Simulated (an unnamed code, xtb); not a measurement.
One start, two levels: C2H8Ga2 (intended: SMILES [CH3][GaH][CH2][GaH2]), torsions set: C1-Ga2-C3-Ga4 = 60 deg, H5-C1-Ga2-C3 = 0 deg, Ga2-C3-Ga4-H11 = -60 deg.

```xyz
12

C     -1.9084     0.3595     0.5083
Ga    -0.4740    -1.0534     0.3619
C      1.1281    -0.6535    -0.8122
Ga     2.0923     0.8988    -0.2305
H     -1.6541     1.2431    -0.0971
H     -2.8915    -0.0620     0.2607
H     -1.9415     0.6958     1.5722
H     -1.0608    -2.5987     0.2006
H      1.7685    -1.5381    -0.9036
H      0.7039    -0.4716    -1.8332
H      1.2659     2.3375    -0.1927
H      2.9718     0.8427     1.1655
```
Charge 0, spin multiplicity 1.

With GFN2-xTB in xtb the first stationary point (minimum) lies 13.0 kcal/mol below the start; the intended bonds are there; point group C1.

Question: What does B3LYP (VWN5)-D3(BJ)/def2-TZVP, restricted in the unnamed code give from the same start?

Answer: The same connectivity: the first stationary point (minimum) lies 20.4 kcal/mol below the start; the intended bonds are there; point group C1.
Distances (Å): C1–Ga2 1.982, C1–H5 1.090, C1–H6 1.093, C1–H7 1.093, Ga2–C3 1.980, Ga2–H8 1.579, C3–Ga4 1.967, C3–H9 1.092, C3–H10 1.093, Ga4–H11 1.575, Ga4–H12 1.574; angles (°): Ga2–C1–H5 112.1, Ga2–C1–H6 110.4, Ga2–C1–H7 109.9, H5–C1–H6 108.8, H5–C1–H7 108.6, H6–C1–H7 106.9, C1–Ga2–C3 120.3, C1–Ga2–H8 120.7, C3–Ga2–H8 119.0, Ga2–C3–Ga4 114.0, Ga2–C3–H9 108.3, Ga2–C3–H10 107.1, Ga4–C3–H9 108.6, Ga4–C3–H10 107.9 (the first ones only).  Bonds are judged by distance (1.2 times the sum of covalent radii, 1.32 for bridging hydrogen, 1.5 where pieces are held stiffly; atoms across a flat four-ring of two O, N, S or halogen bridges, and doubly bridged s-block atoms, are not joined).
